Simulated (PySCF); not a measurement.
The aim was a calculation of H₂SeZn (SMILES [ZnH][SeH]), singlet, geometry from GFN2-xTB (such geometries of metal compounds can be far from the true shape) with BHANDHLYP/def2-SVP (PySCF).

The PySCF input:
```python
from pyscf import gto, scf, dft

mol = gto.Mole()
mol.atom = '''
    Zn   -0.69605658   -0.59596719   -0.77338730
    H    -1.56166239   -0.70161800   -1.98175161
    Se    0.62917515    0.55793418    0.69161305
    H     1.05140463   -0.38912867    1.66852678
'''
mol.basis = 'def2-svp'
mol.verbose = 4
mol.build()

mf = dft.RKS(mol)
mf.xc = '0.5*HF + B88, LYP'
mf.kernel()
```

Output, abridged:

```
PySCF version 2.14.0

[INPUT] verbose = 4
[INPUT] num. atoms = 4
[INPUT] num. electrons = 66
[INPUT] charge = 0
[INPUT] spin (= nelec alpha-beta = 2S) = 0
[INPUT] symmetry False subgroup None
[INPUT] Mole.unit = angstrom
[INPUT] Symbol           X                Y                Z      unit          X                Y                Z       unit  Magmom
[INPUT]  1 Zn    -0.696056580000  -0.595967190000  -0.773387300000 AA   -1.315356303401  -1.126214768327  -1.461490185217 Bohr   0.0
[INPUT]  2 H     -1.561662390000  -0.701618000000  -1.981751610000 AA   -2.951114216134  -1.325865864065  -3.744967789816 Bohr   0.0
[INPUT]  3 Se     0.629175150000   0.557934180000   0.691613050000 AA    1.188968717882   1.054342795734   1.306959248675 Bohr   0.0
[INPUT]  4 H      1.051404630000  -0.389128670000   1.668526780000 AA    1.986866796800  -0.735346613516   3.153058645702 Bohr   0.0

nuclear repulsion = 269.497258563203
number of shells = 29
number of NR pGTOs = 161
number of NR cGTOs = 73
basis = def2-svp
ecp = {}

******** <class 'pyscf.dft.rks.RKS'> ********
method = RKS
initial guess = minao
damping factor = 0
level_shift factor = 0
DIIS = <class 'pyscf.scf.diis.CDIIS'>
diis_start_cycle = 1
diis_space = 8
diis_damp = 0
SCF conv_tol = 1e-09
SCF conv_tol_grad = None
SCF max_cycles = 50
direct_scf = True
direct_scf_tol = 1e-13
XC library pyscf.dft.libxc version 7.1.2
    S. Lehtola, C. Steigemann, M. J. T. Oliveira, and M. A. L. Marques,  SoftwareX 7, 1–5 (2018)
XC functionals = 0.5*HF + B88, LYP
    A. D. Becke,  Phys. Rev. A 38, 3098 (1988)
    C. Lee, W. Yang, and R. G. Parr,  Phys. Rev. B 37, 785 (1988)
    B. Miehlich, A. Savin, H. Stoll, and H. Preuss,  Chem. Phys. Lett. 157, 200 (1989)
radial grids:
    Treutler-Ahlrichs [JCP 102, 346 (1995); DOI:10.1063/1.469408] (M4) radial grids

becke partition: Becke, JCP 88, 2547 (1988); DOI:10.1063/1.454033
pruning grids: <function nwchem_prune>
grids dens level: 3
symmetrized grids: False
atomic radii adjust function: <function treutler_atomic_radii_adjust>
small_rho_cutoff = 0
Set gradient conv threshold to 3.16228e-05
Initial guess from minao.
tot grids = 60680
init E= -4258.39369752992
  HOMO = -0.526980204479988  LUMO = -0.207688341481869  gap/eV = 8.68837
cycle= 1 E= -4259.8718157836  delta_E= -1.48  |g|= 1.27  |ddm|= 2.73
  HOMO = -0.315399333389748  LUMO = -0.0828746862583136  gap/eV = 6.32732
cycle= 2 E= -4259.97694050946  delta_E= -0.105  |g|= 0.941  |ddm|= 1.69
  HOMO = -0.409784714355195  LUMO = -0.102921747901742  gap/eV = 8.35017
cycle= 3 E= -4260.07661232283  delta_E= -0.0997  |g|= 0.0403  |ddm|= 0.647
  HOMO = -0.416517609055707  LUMO = -0.0991567368082347  gap/eV = 8.63583
cycle= 4 E= -4260.07690516507  delta_E= -0.000293  |g|= 0.0183  |ddm|= 0.0589
  HOMO = -0.415464272512062  LUMO = -0.0988300916678089  gap/eV = 8.61605
cycle= 5 E= -4260.0769667058  delta_E= -6.15e-05  |g|= 0.00121  |ddm|= 0.0182
  HOMO = -0.415168432131721  LUMO = -0.0987645639464665  gap/eV = 8.60979
cycle= 6 E= -4260.07696759085  delta_E= -8.85e-07  |g|= 0.000373  |ddm|= 0.00297
  HOMO = -0.415213306096091  LUMO = -0.0987658740012369  gap/eV = 8.61097
cycle= 7 E= -4260.07696763837  delta_E= -4.75e-08  |g|= 6.85e-05  |ddm|= 0.000575
  HOMO = -0.415233737496465  LUMO = -0.098771970331323  gap/eV = 8.61136
cycle= 8 E= -4260.0769676408  delta_E= -2.43e-09  |g|= 1.62e-05  |ddm|= 0.000162
  HOMO = -0.415229866799002  LUMO = -0.0987707089429612  gap/eV = 8.61129
cycle= 9 E= -4260.07696764091  delta_E= -1.06e-10  |g|= 2.03e-06  |ddm|= 3.89e-05
  HOMO = -0.415230467820994  LUMO = -0.0987708346967295  gap/eV = 8.61131
Extra cycle  E= -4260.07696764091  delta_E=    0  |g|= 9.4e-07  |ddm|= 5.36e-06
converged SCF energy = -4260.07696764091
```

### Question
What went wrong, and how is it mended?

### Answer
The exchange weights add up to more than one. The run ends without an error, but with the wrong result: -4260.07697 Eh against -4181.55845 Eh for the correct input (-78.52 Eh). Signs: functional in use 0.5*HF + B88, LYP in place of bhandhlyp. Mend: '0.5*HF + 0.5*B88, LYP'.
```diff
 mf = dft.RKS(mol)
-mf.xc = '0.5*HF + B88, LYP'
+mf.xc = 'bhandhlyp'
 mf.kernel()
```
